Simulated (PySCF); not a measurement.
C₃H₈OSi. Atoms are numbered in the order given.

```xyz
13

Si     0.8573    -0.0102     0.0000
C      0.2695    -1.7756     0.0000
C     -1.0330    -2.0824     0.0000
O     -0.5165     0.9346     0.0000
C     -0.4975     2.3406     0.0000
H      1.6939     0.2901     1.2043
H      1.6939     0.2901    -1.2043
H      1.0052    -2.5916     0.0000
H     -1.3873    -3.1203     0.0000
H     -1.7968    -1.2964     0.0000
H      0.0108     2.7446     0.8958
H     -1.5349     2.7096     0.0000
H      0.0108     2.7446    -0.8958
```
Charge 0, spin multiplicity 1.

The structure is a stationary point at ωB97X-D3(BJ)/def2-SVP. One conformer was computed; it need not be the lowest.

Calculation: M06-2X/def2-TZVP (PySCF).

ESP charges are fitted to the potential on shells at 1.4 to 2.0 van der Waals radii. Atomic charges (e):

```json
[
 {"atom": "Si1", "Löwdin": "0.21", "IAO": "1.06", "meta-Löwdin": "0.90", "Mulliken": "0.46", "ESP fit": "0.44"},
 {"atom": "C2", "Löwdin": "-0.32", "IAO": "-0.46", "meta-Löwdin": "-0.38", "Mulliken": "-0.30", "ESP fit": "-0.32"},
 {"atom": "C3", "Löwdin": "-0.20", "IAO": "-0.26", "meta-Löwdin": "-0.20", "Mulliken": "-0.25", "ESP fit": "-0.29"},
 {"atom": "O4", "Löwdin": "?", "IAO": "-0.67", "meta-Löwdin": "-0.63", "Mulliken": "-0.39", "ESP fit": "-0.18"},
 {"atom": "C5", "Löwdin": "?", "IAO": "-0.18", "meta-Löwdin": "-0.10", "Mulliken": "-0.25", "ESP fit": "-0.42"},
 {"atom": "H6", "Löwdin": "-0.04", "IAO": "-0.17", "meta-Löwdin": "-0.13", "Mulliken": "-0.04", "ESP fit": "-0.09"},
 {"atom": "H7", "Löwdin": "-0.04", "IAO": "-0.17", "meta-Löwdin": "-0.13", "Mulliken": "-0.04", "ESP fit": "-0.09"},
 {"atom": "H8", "Löwdin": "?", "IAO": "0.15", "meta-Löwdin": "0.12", "Mulliken": "0.14", "ESP fit": "0.18"},
 {"atom": "H9", "Löwdin": "0.12", "IAO": "0.15", "meta-Löwdin": "0.12", "Mulliken": "0.13", "ESP fit": "0.16"},
 {"atom": "H10", "Löwdin": "0.13", "IAO": "0.15", "meta-Löwdin": "0.13", "Mulliken": "0.15", "ESP fit": "0.14"},
 {"atom": "H11", "Löwdin": "?", "IAO": "0.12", "meta-Löwdin": "0.10", "Mulliken": "0.13", "ESP fit": "0.15"},
 {"atom": "H12", "Löwdin": "?", "IAO": "0.15", "meta-Löwdin": "0.12", "Mulliken": "0.14", "ESP fit": "0.16"},
 {"atom": "H13", "Löwdin": "?", "IAO": "0.12", "meta-Löwdin": "0.10", "Mulliken": "0.13", "ESP fit": "0.15"}
]
```

### Question
Some entries are withheld; supply them. (An estimate is asked for; the answer gives what the named calculation found.)

### Answer

- O4, Löwdin: 0.04
- C5, Löwdin: -0.37
- H8, Löwdin: 0.14
- H11, Löwdin: 0.11
- H12, Löwdin: 0.11
- H13, Löwdin: 0.11

### Question
Give the Mayer and Wiberg (Löwdin basis) orders of the bonds. (The exact figures need the calculation; the answer reports its results.)

### Answer

| bond | Mayer | Wiberg |
|---|---|---|
| Si1–C2 | 0.98 | 1.13 |
| C2–C3 | 1.86 | 2.22 |
| Si1–O4 | 1.10 | 1.50 |
| O4–C5 | 0.93 | 1.54 |
| Si1–H6 | 0.95 | 0.92 |
| Si1–H7 | 0.95 | 0.92 |
| C2–H8 | 0.94 | 0.84 |
| C3–H9 | 0.96 | 0.89 |
| C3–H10 | 0.96 | 0.89 |
| C5–H11 | 0.97 | 0.94 |
| C5–H12 | 0.97 | 0.94 |
| C5–H13 | 0.97 | 0.94 |
